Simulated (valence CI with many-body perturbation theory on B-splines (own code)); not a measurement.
The numbers below are computed, except where a source is named.
# Energy levels of Es LXIX

Level of theory: relativistic CI+MBPT: three valence electrons over a frozen Dirac-Fock core [Ar] 3d10, a basis of 11 s, 11 p, 10 d, 8 f, 5 g, 2 h functions for each j, with the one-electron correlation potential Σ1 (screened to all orders), the two-electron term Σ2, the three-electron term Σ3, Breit, model QED; selected single and double excitations, second order for the rest, scaled by the run's own slope (own B-spline code, finite nucleus).

No measured spectrum was set against this ion. As an estimate, large intervals hold to a few tenths of a per cent, small ones and those within an open d or f shell to about a per cent.

Levels 46 to 90 of 176, with energies above the lowest level, (4s^2 4p1/2) J=1/2. "Leading %" is the weight of the configuration and term that name the level; weights of strongly mixed levels are sums over their largest components and can fall short. In the jj column 3d3/2^4 stands for four electrons in 3d with j = 3/2.

```tsv
No.	Configuration	Term	J	E (eV)	Leading %	Leading jj	Second component
46	4s.4p.4d	2D°	5/2	1444.7	45	4s 4p3/2 4d5/2 (99 %)	40 % 4s.4p.4d 4P°
47	4p2.4f	2F°	7/2	1452.0	34	4p1/2^2 4f7/2 (88 %)	15 % 4p2.4f 4F°
48	4s.4p.4d	2F°	7/2	1452.4	49	4s 4p3/2 4d5/2 (87 %)	30 % 4s.4p.4d 4D°
49	4s.4p.4d	2D°	3/2	1454.3	44	4s 4p3/2 4d5/2 (96 %)	38 % 4s.4p.4d 2P°
50	4s.4p.4d	2F°	7/2	1464.4	64	4s 4p3/2 4d5/2 (99 %)	27 % 4s.4p.4d 4D°
51	4s.4p.4d	2P°	1/2	1471.0	84	4s 4p3/2 4d5/2 (98 %)	8 % 4s.4p.4d 4D°
52	4s.4p.4d	2P°	3/2	1476.9	73	4s 4p3/2 4d5/2 (99 %)	10 % 4s.4p.4d 4P°
53	4s.4p.4d	2D°	5/2	1481.7	61	4s 4p3/2 4d5/2 (98 %)	23 % 4s.4p.4d 2F°
54	4p2.4d	2F	5/2	1516.1	49	4p1/2 4p3/2 4d3/2 (97 %)	40 % 4p2.4d 4F
55	4p2.4d	4F	3/2	1519.7	41	4p1/2 4p3/2 4d3/2 (99 %)	25 % 4p2.4d 4D
56	4p2.4d	4D	1/2	1520.2	81	4p1/2 4p3/2 4d3/2 (100 %)	16 % 4p2.4d 2P
57	4p2.4d	2G	7/2	1526.5	54	4p1/2 4p3/2 4d3/2 (98 %)	25 % 4p2.4d 2F
58	4p2.4d	2D	3/2	1545.5	41	4p1/2 4p3/2 4d3/2 (96 %)	27 % 4p2.4d 2P
59	4p2.4d	2D	5/2	1547.1	36	4p1/2 4p3/2 4d3/2 (95 %)	17 % 4p2.4d 4F
60	4p2.4d	2P	1/2	1548.1	37	4p1/2 4p3/2 4d3/2 (95 %)	34 % 4p2.4d 4P
61	4s.4d2	4F	3/2	1603.8	74	4s 4d3/2^2 (96 %)	21 % 4s.4d2 2D
62	4p2.4d	4D	7/2	1612.4	49	4p1/2 4p3/2 4d5/2 (99 %)	34 % 4p2.4d 4F
63	4s.4d2	4F	5/2	1613.6	40	4s 4d3/2^2 (90 %)	26 % 4s.4d2 2D
64	4p2.4d	2G	9/2	1617.2	62	4p1/2 4p3/2 4d5/2 (95 %)	33 % 4p2.4d 4F
65	4p2.4d	2P	3/2	1622.1	50	4p1/2 4p3/2 4d5/2 (98 %)	22 % 4p2.4d 4P
66	4s.4d2	4P	1/2	1623.9	52	4s 4d3/2^2 (94 %)	32 % 4s.4d2 2S
67	4p2.4d	2D	5/2	1624.3	38	4p1/2 4p3/2 4d5/2 (93 %)	26 % 4p2.4d 2F
68	4p2.4d	4P	5/2	1637.8	43	4p1/2 4p3/2 4d5/2 (96 %)	28 % 4p2.4d 2D
69	4p2.4d	2F	7/2	1638.1	62	4p1/2 4p3/2 4d5/2 (93 %)	18 % 4p2.4d 4F
70	4p2.4d	2D	3/2	1643.9	60	4p1/2 4p3/2 4d5/2 (95 %)	18 % 4p2.4d 2P
71	4p2.4d	2P	1/2	1644.2	53	4p1/2 4p3/2 4d5/2 (95 %)	38 % 4p2.4d 2S
72	4s.4d2	4F	7/2	1689.0	50	4s 4d3/2 4d5/2 (63 %)	12 % 4s.4p.4f 4F
73	4s.4d2	4F	5/2	1692.3	35	4s 4d3/2 4d5/2 (68 %)	17 % 4s.4d2 4P
74	4s.4d2	2G	9/2	1694.1	38	4s 4d3/2 4d5/2 (50 %)	23 % 4s.4p.4f 4G
75	4s.4d2	4P	3/2	1698.2	66	4s 4d3/2 4d5/2 (84 %)	11 % 4s.4d2 2D
76	4s.4d2	2G	7/2	1703.9	36	4s 4d3/2 4d5/2 (71 %)	19 % 4s.4d2 2F
77	4s.4p.4f	4D	3/2	1705.5	42	4s 4p3/2 4f5/2 (70 %)	23 % 4s.4p.4f 4F
78	4s.4p.4f	4F	5/2	1706.4	27	4s 4p3/2 4f5/2 (58 %)	23 % 4s.4d2 4P
79	4s.4p.4f	4F	7/2	1707.7	30	4s 4p3/2 4f5/2 (64 %)	18 % 4s.4d2 4F
80	4s.4p.4f	4D	1/2	1708.5	99	4s 4p3/2 4f5/2 (99 %)	
81	4s.4d2	2F	5/2	1711.4	48	4s 4d3/2 4d5/2 (73 %)	13 % 4s.4d2 4F
82	4s.4d2	2P	3/2	1716.1	34	4s 4d3/2 4d5/2 (72 %)	22 % 4s.4d2 2D
83	4s.4p.4f	4F	9/2	1719.2	33	4s 4p3/2 4f5/2 (35 %)	29 % 4s.4p.4f 4G
84	4s.4d2	2P	1/2	1720.7	64	4s 4d3/2 4d5/2 (92 %)	28 % 4s.4d2 4P
85	4s.4p.4f	2F	5/2	1727.1	57	4s 4p3/2 4f5/2 (74 %)	21 % 4s.4p.4f 4D
86	4s.4p.4f	4G	11/2	1729.3	100	4s 4p3/2 4f7/2 (100 %)	
87	4s.4p.4f	2F	7/2	1732.0	42	4s 4p3/2 4f7/2 (82 %)	21 % 4s.4p.4f 4D
88	4s.4p.4f	2D	3/2	1734.5	65	4s 4p3/2 4f5/2 (91 %)	18 % 4s.4p.4f 4F
89	4s.4p.4f	2G	9/2	1735.6	48	4s 4p3/2 4f7/2 (63 %)	31 % 4s.4p.4f 4F
90	4s.4p.4f	2G	7/2	1741.0	32	4s 4p3/2 4f5/2 (57 %)	15 % 4s.4d2 2G
```

Where two levels of one J and parity lie close, their mixing, g and order are uncertain.

Timing: the run behind this took 75 s on one thread of Arm Neoverse V2. The host was shared with other jobs.
